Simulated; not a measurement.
The numbers below are computed, except where a source is named.
Ra52+, configuration [Kr]. Code: a radial shooting solver on a logarithmic mesh with Libxc functionals. Model: non-relativistic Kohn-Sham, TPSS, spin-polarised, spherical densities, point nucleus; meta-GGA in the generalised Kohn-Sham scheme; relativity is left out, which matters for an element this heavy. Some entries of the table are withheld. Estimate them.

| orbital | occ. | eigenvalue (Ry) | r(max) (bohr) |
|---|---|---|---|
| 1s | 2 | -6936.422 | 0.01141 |
| 2s | 2 | -1357.380 | (1) |
| 2p | 6 | -1318.084 | 0.04785 |
| 3s | 2 | (2) | 0.1659 |
| 3p | 6 | -459.8366 | 0.1555 |
| 3d | 10 | -426.5182 | (3) |
| 4s | 2 | -234.0323 | (4) |
| 4p | 6 | -225.7031 | 0.3356 |

Answer. 
(1) 2s r(max) (bohr): 0.06177
(2) 3s eigenvalue (Ry): -478.1446
(3) 3d r(max) (bohr): 0.1214
(4) 4s r(max) (bohr): 0.3412

Timing: the calculation behind this needed 0.13 s of wall time on one thread (processor not recorded).
